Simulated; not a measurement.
The gradient vanishes at this geometry of Sn2H4 (point group D2h).

```xyz
6

Sn     0.0000     0.0000    -1.5451
Sn     0.0000     0.0000     1.5451
H      0.0000     0.0000    -3.3540
H      0.0000     0.0000     3.3540
H      1.1674     0.0000     0.0000
H     -1.1674     0.0000     0.0000
```
Charge 0, spin multiplicity 1.

Minimum or saddle, according to PBE-D3(BJ)/def2-TZVP with def2 ECPs, restricted?

Saddle of order 4, 877i, 333i, 312i, 258i cm⁻¹. Modes (cm⁻¹): 877i, 333i, 312i, 258i, 172, 331 (the lowest ones). The lowest imaginary mode moves mainly H6, H5, H4, H3. Stepping along it and relaxing lowers the energy by 64.9 kcal/mol: the network is kept, and the end is three-dimensional, 7 bonds (2 H with 2 neighbours, 2 Sn with 4 neighbours) (that point against this one: Sn–Sn 3.18 against 3.09 Å; sorted bond angles differing by up to 92°; H–Sn–H–Sn torsions 4/86° against 0/180°), and the point group is then C2v (minimum). The finite-difference Hessian keeps the D3 coordination weights fixed. Spin–orbit coupling is left out, which matters for heavy atoms.
